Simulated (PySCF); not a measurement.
**Correlation energy of Po²⁺ (polonium, charge +2)**

[Xe] 4f14 5d10 6s1 6p2 7s1, high-spin 5P determinant (an excited configuration). All numbers are calculated (PySCF 2.14, the spin-free X2C one-electron Hamiltonian (Gaussian nucleus), in aug-cc-pVTZ-DK3 (9s8p6d3f, 84 functions)). Frozen: [Xe] 4f14 5d10; 4 electrons correlated.

```csv
level,correlation energy (mhartree)
CCSD,-20.06
(T),-0.24
CCSD(T),-20.30
```

Diagnostics: T1 = 0.0097, D1 = 0.0268, largest double amplitude 0.039.

Task: Is a single reference adequate?

Result: Yes, within this model without spin-orbit coupling: T1 lies below 0.03 and no double amplitude reaches 0.07.

Spin-orbit coupling is strong in this species, so the high-spin LS determinant is a model state.
